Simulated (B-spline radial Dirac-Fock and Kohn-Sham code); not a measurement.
**X-ray scattering factor of Yb⁶⁹⁺**

System: Yb⁶⁹⁺, configuration 1s1.

The run's input, task.json:

```json
{"items": [{
  "Z": 70,
  "q": 69,
  "cfg": [[1, 0, 1]],
  "A": 174,
  "rrms": 5.3108,
  "do": ["scatter"],
  "s": [0.0, 0.05, 0.06, 0.08, 0.1, 0.12, 0.15, 0.19, 0.23, 0.29, 0.37, 0.46, 0.57, 0.71, 0.89, 1.11, 1.39, 1.73, 2.17, 2.71, 3.38, 4.22, 5.28],
  "pz": [0, 0.1, 0.14, 0.21, 0.3, 0.43, 0.62, 0.9, 1.3, 1.9, 2.7, 3.9, 5.6, 8.0, 12.0, 17.0, 24.0, 35.0, 50.0, 72.0, 100.0],
  "hv_scatter": [1000, 2000, 5000, 17479.3, 30000, 100000, 200000, 500000]
}]}
```

Command: `python xray_run.py task.json out`

Level of theory: relativistic Hartree-Fock (Dirac-Fock) wave functions, averaged over the configuration; a radial B-spline solver. f₀ is the Fourier transform of the spherical electron density, S the Waller-Hartree incoherent function, and s = sin θ/λ.

| s (Å⁻¹) | f₀ | S |
| --- | --- | --- |
| 0 | 1.000 | 0.000 |
| 0.05 | 1.000 | 0.000 |
| 0.06 | 1.000 | 0.000 |
| 0.08 | 1.000 | 0.000 |
| 0.1 | 1.000 | 0.000 |
| 0.12 | 1.000 | 0.000 |
| 0.15 | 1.000 | 0.000 |
| 0.19 | 1.000 | 0.000 |
| 0.23 | 1.000 | 0.000 |
| 0.29 | 1.000 | 0.001 |
| 0.37 | 0.999 | 0.001 |
| 0.46 | 0.999 | 0.002 |
| 0.57 | 0.999 | 0.002 |
| 0.71 | 0.998 | 0.004 |
| 0.89 | 0.997 | 0.006 |
| 1.11 | 0.995 | 0.009 |
| 1.39 | 0.993 | 0.015 |
| 1.73 | 0.989 | 0.022 |
| 2.17 | 0.982 | 0.035 |
| 2.71 | 0.973 | 0.054 |
| 3.38 | 0.958 | 0.082 |
| 4.22 | 0.936 | 0.124 |
| 5.28 | 0.902 | 0.186 |

f₀ starts at the number of electrons, 1. The sum of ⟨r²⟩ over the electrons is 0.0005163 bohr².

Values without a named source are computed, but for edge energies of neutral atoms, which are taken from tables.
